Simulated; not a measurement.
Consider the redistribution: `[OH][Sn]([OH])([Cl])[Cl]` + `CO[AsH][SiH3]` → `C[O][Sn]([OH])([Cl])[Cl]` + `O[AsH][SiH3]`.

Calculated with an electronic-structure code (gas phase, PBE0-D4/def2-TZVP geometries, no zero-point term in ΔE). CBS: MP2 limit from def2 TZ/QZ plus the TZ coupled-cluster correction, frozen cores. Functionals use def2-TZVPP. B3LYP here is the variant with VWN-RPA as its local correlation; programs differ in this. def2 core potentials past Kr. For As, Sn outer-core shells are correlated without core-valence functions, which leaves a few kJ/mol of doubt a bond. Scalar relativity is left out up to krypton. Each species was taken in one conformer, which may not be the lowest.

Q: Is it downhill or uphill in electronic energy at CCSD(T)/CBS, and by how much? (Estimate.)

A: the program gave: Uphill: ΔE = +0.04 eV.

Q: What do these levels give: PBE-D4, r2SCAN-D4, PBE0-D4, B2PLYP, B3LYP, MP2/def2-TZVPP, SCS-MP2/def2-TZVPP, CCSD/def2-TZVPP, HF/def2-QZVPP, MP2/def2-QZVPP, SCS-MP2/def2-QZVPP, CCSD/CBS(def2)? (Best estimate.)

A: Computed: PBE-D4 0.05, r2SCAN-D4 0.05, PBE0-D4 0.05, B2PLYP 0.06, B3LYP 0.05, MP2/def2-TZVPP 0.06, SCS-MP2/def2-TZVPP 0.06, CCSD/def2-TZVPP 0.05, HF/def2-QZVPP 0.04, MP2/def2-QZVPP 0.06, SCS-MP2/def2-QZVPP 0.05, CCSD/CBS(def2) 0.04 eV.

Largest T1 diagnostic among the species: 0.013.

Wall-clock times of runs on species here: PBE0-D4/def2-TZVP vibrational analysis (3 runs), 66 s to 13 min each. They ran on 2 to 4 threads of Arm Neoverse V1 or Intel Xeon Platinum 8488C (where recorded). Some shared hosts; development build.
